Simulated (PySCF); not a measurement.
Isomers of C5H12Si. Method: TDDFT CAM-B3LYP/def2-SVPD, vertical, gas phase, core orbitals frozen in the response (PySCF). Geometries: PBE0-D3(BJ)/def2-SVP; one conformer of each isolated species. Triplets are in the Tamm–Dancoff approximation. 'Strongest' means the level of largest summed f among the lowest 10 singlets; it needn't be the same kind of state in each.

Question: Rank by computed lowest singlet excitation energy, highest first.
A. `C/C=C(\C)C[SiH3]`
B. `C=C[SiH2]CCC`
C. `C=C(C)CC[SiH3]`
D. `CC(C)[C@H]1C[SiH2]1`
E. `C=CCCC[SiH3]`
F. `C=C[Si](C)(C)C`
G. `C1C[SiH](CC1)C`

Answer: G (7.64 eV), E (7.30 eV), C (6.89 eV), B (6.71 eV), F (6.59 eV), D (6.28 eV), A (6.09 eV).

| SMILES | S1 (eV) | α (au) | T1 (eV) | HOMO (eV) | strongest (eV) | f (strongest) | S1 mainly |
| --- | --- | --- | --- | --- | --- | --- | --- |
| C[SiH]1CCCC1 | 7.64 | 84.0 | 7.42 | -9.19 | 8.49 | 0.09 | H→L (83%) |
| C=CCCC[SiH3] | 7.30 | 92.0 | 4.36 | -8.76 | 7.37 | 0.53 | H→L+3 (50%) |
| C=C(C)CC[SiH3] | 6.89 | 89.1 | 4.29 | -8.50 | 7.06 | 0.19 | H→L (83%) |
| C=C[SiH2]CCC | 6.71 | 90.9 | 4.21 | -9.06 | 7.11 | 0.49 | H-1→L (50%) |
| C=C[Si](C)(C)C | 6.59 | 87.9 | 4.23 | -8.94 | 7.15 | 0.45 | H-1→L (94%) |
| CC(C)[C@H]1C[SiH2]1 | 6.28 | 88.9 | 4.93 | -7.95 | 6.28 | 0.19 | H→L (82%) |
| C/C=C(\C)C[SiH3] | 6.09 | 91.4 | 3.93 | -7.74 | 6.39 | 0.34 | H→L (87%) |

H and L stand for HOMO and LUMO.

Mean S1 by what the SMILES shows (count): single bonds only 6.96 eV (2); a double or triple bond but no aromatic ring 6.72 eV (5).

- `C[SiH]1CCCC1`: Löwdin shares by element: HOMO carbon 53% or more, silicon 20% (atoms not listed hold the other 26%); LUMO carbon 24% or more, silicon 18% (atoms not listed hold the other 58%).
- `C=CCCC[SiH3]`: Löwdin shares by element: HOMO carbon 82% or more (atoms not listed hold the other 18%); LUMO silicon 32%, carbon 19% or more, hydrogen 6% or more (atoms not listed hold the other 43%).
- `C=C(C)CC[SiH3]`: Löwdin shares by element: HOMO carbon 81% or more (atoms not listed hold the other 19%); LUMO carbon 27% or more, silicon 12% (atoms not listed hold the other 61%).
- `C=C[SiH2]CCC`: Löwdin shares by element: HOMO carbon 70% or more, silicon 10% (atoms not listed hold the other 20%); LUMO carbon 66% or more, silicon 9%, hydrogen 6% or more (atoms not listed hold the other 19%).
- `C=C[Si](C)(C)C`: Löwdin shares by element: HOMO carbon 80% or more (atoms not listed hold the other 20%); LUMO carbon 66% or more, silicon 6%, hydrogen 6% or more (atoms not listed hold the other 22%).
- `CC(C)[C@H]1C[SiH2]1`: Löwdin shares by element: HOMO carbon 52% or more, silicon 30% (atoms not listed hold the other 18%); LUMO silicon 31%, hydrogen 21% or more, carbon 11% or more (atoms not listed hold the other 36%).
- `C/C=C(\C)C[SiH3]`: Löwdin shares by element: HOMO carbon 76% or more (atoms not listed hold the other 24%); LUMO carbon 25% or more, silicon 24% (atoms not listed hold the other 52%).

Run times: 7 timed runs behind this (TDDFT CAM-B3LYP/def2-SVPD; inputs of 18 atoms) needed 63 s to 3.9 min of wall time each (median 2.8 min), on one thread of various Arm Neoverse and Intel Xeon processors (where recorded). Some hosts were shared with other jobs, which can slow a run.
